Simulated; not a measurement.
Isolated molecules relaxed with PBE0-D4/def2-TZVP; ΔE leaves out vibrations. CBS: MP2 limit from def2 TZ/QZ plus the TZ coupled-cluster correction, frozen cores. Functionals use def2-TZVPP. Each species was taken in one conformer, which may not be the lowest.

Reaction (substitution at a C–C bond): `CC(C)C(C)S` + `[BH2][AlH][OH]` → `[BH2][AlH][O]C` + `CCC(C)S`

(1) Is it downhill or uphill in electronic energy at CCSD(T)/CBS, and by how much? (Estimate.)

(2) What do these levels give: CAM-B3LYP-D4, PBE0, LC-ωPBE, RPA@PBE/def2-TZVPP, SCS-MP2/def2-TZVPP, MP2/def2-QZVPP? (Best estimate.)

Largest T1 diagnostic among the species: 0.012.

Answers

(1) Computed: Uphill: ΔE = +0.68 eV.

(2) The program gave: CAM-B3LYP-D4 0.55, PBE0 0.56, LC-ωPBE 0.58, RPA@PBE/def2-TZVPP 0.60, SCS-MP2/def2-TZVPP 0.65, MP2/def2-QZVPP 0.75 eV.

Leaving LDA and LC-ωPBE aside and taking each functional with its dispersion term where it has one, the values, not all of them listed here, spread over 0.14 eV, from BLYP-D4 to PBE-QIDH. LDA lies +0.12 eV from PBE without D4. The D4 term adds +0.07 eV with B3LYP and +0.04 eV with PBE0; it sums over pairs of atoms, weighted by their polarisabilities, and B3LYP, whose exchange is more repulsive, gets the larger term. At CCSD(T), def2-SVP lies −0.13 eV from the extrapolated value and def2-TZVPP −0.03 eV.

B3LYP here is the variant with VWN-RPA as its local correlation; programs differ in this.

Wall-clock times of runs on species here (7 to 18 atoms): BLYP-D4/def2-TZVPP single point (4 runs), 1.5 to 11 s each on 2 to 4 threads, plus one NVIDIA H100 GPU for one of the runs; PBE0-D4/def2-TZVP vibrational analysis (3 runs), 46 s to 4.3 min each on 2 to 4 threads. They ran on various AMD EPYC, Arm Neoverse and Intel Xeon processors. The hosts and some GPUs were shared, so the times are rough. The program was a development build.
